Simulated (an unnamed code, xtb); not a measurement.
One start relaxed at several levels (xtb for GFN2-xTB, else the unnamed code in def2-TZVP with def2 ECPs; no orbitals frozen; the unnamed code runs restricted): [NbH4]+, start shape: tetrahedral.

```xyz
5

Nb     0.0000     0.0000     0.0000
H      0.5946     1.2604     1.3267
H     -0.2939     0.9144    -1.6672
H     -1.6421    -0.8167     0.5817
H      1.3415    -1.3581    -0.2412
```
Charge +1, spin multiplicity 1.

Bonds are judged by distance (1.2 times the sum of covalent radii, 1.32 for bridging hydrogen, 1.5 where pieces are held stiffly; atoms across a flat four-ring of two O, N, S or halogen bridges, and doubly bridged s-block atoms, are not joined).

```csv
level,first stationary point,lowering from it (kcal/mol),final structure,point group,Nb–H bonds (Å),lowest mode (cm⁻¹),"rough cost (core-s, shared machine)"
GFN2-xTB,minimum,0.0,"same bonds, tetrahedral",Td,1.792,475,-
HF,minimum,0.0,"same bonds, tetrahedral",Td,1.714,618,10
MP2,minimum,0.0,"same bonds, tetrahedral",Td,1.715,566,20
CCSD(T),minimum,0.0,"same bonds, tetrahedral",Td,___,___,100
```

Q: Estimate the withheld CCSD(T) entries.

A: 
- CCSD(T), Nb–H bonds (Å): 1.726
- CCSD(T), lowest mode (cm⁻¹): 547

GFN2-xTB: Another start of this set ends 4.01 kcal/mol lower at this level (four-coordinate with largest angles of 114° and 114°; that end against this one: H–Nb 1.76/1.86 against 1.79 Å; sorted bond angles differing by up to 34°; C3v).
MP2: Another start of this set ends 2.55 kcal/mol lower at this level (four-coordinate with largest angles of 98° and 98°; that end against this one: sorted bond angles differing by up to 45°; C4v).
CCSD(T): Frozen orbitals beyond the core potentials: 0.
